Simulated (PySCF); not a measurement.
Species: Ti(OH)(NMe2)3, C6H19N3OTi (singlet state).
SMILES: `C[N](C)[Ti]([OH])([N](C)C)[N](C)C`

The closed-shell ground state was solved at several levels (PySCF, density fitting, gas phase, non-relativistic). Isolated species at its PBE0-D3(BJ)/def2-SVP geometry, gas phase.

| level | basis functions | HOMO (eV) | LUMO (eV) | gap (eV) | dipole (D) |
| --- | --- | --- | --- | --- | --- |
| PBE/pcSseg-1 (pcSseg-2 on Ti) | 338 | -4.57 | -1.24 | 3.33 | 1.02 |
| wB97X-D/def2-SVPD | 389 | -7.70 | 1.37 | 9.07 | 1.07 |
| PBE0/pcSseg-1 (pcSseg-2 on Ti) | 338 | -5.80 | -0.28 | 5.52 | 1.06 |

Task: Estimate the row for B3LYP/pcSseg-1 (pcSseg-2 on Ti), a basis of 338 functions; the other rows only guide the guess.

Result: HOMO -5.60 eV, LUMO -0.54 eV, gap 5.06 eV, dipole 1.06 D.

Task: Over all these levels, which gives the widest orbital gap and which the narrowest?

Result: wB97X-D/def2-SVPD (range-separated hybrid) has the widest, 9.07 eV, and PBE/pcSseg-1 (pcSseg-2 on Ti) (GGA) the narrowest, 3.33 eV. Functional and basis both differ between the two, so the spread mixes both effects.

Task: In the pcSseg-1 (pcSseg-2 on Ti) basis, how does the gap go with the fixed share of exact exchange?

Result: PBE (0 %) 3.33 eV; B3LYP (20 %) 5.06 eV; PBE0 (25 %) 5.52 eV. Each rise in the share widens the gap here.

Task: How far do the dipole and the HOMO energy spread over the levels?

Result: The dipole runs from 1.02 to 1.07 D (mean 1.05 D) and the HOMO from -7.70 to -4.57 eV.

Wall times with 30 atoms in the input: B3LYP/pcSseg-1 Ti:pcSseg-2 NMR shielding, 3.7 min; PBE/pcSseg-1 Ti:pcSseg-2 NMR shielding, 4.7 min; PBE0/pcSseg-1 Ti:pcSseg-2 NMR shielding, 5.2 min; TDDFT wB97X-D/def2-SVPD, 9.2 min. They ran on 2 threads of Intel Xeon at 2.5 GHz. This isn't a like-for-like benchmark. The hosts were shared with other jobs.
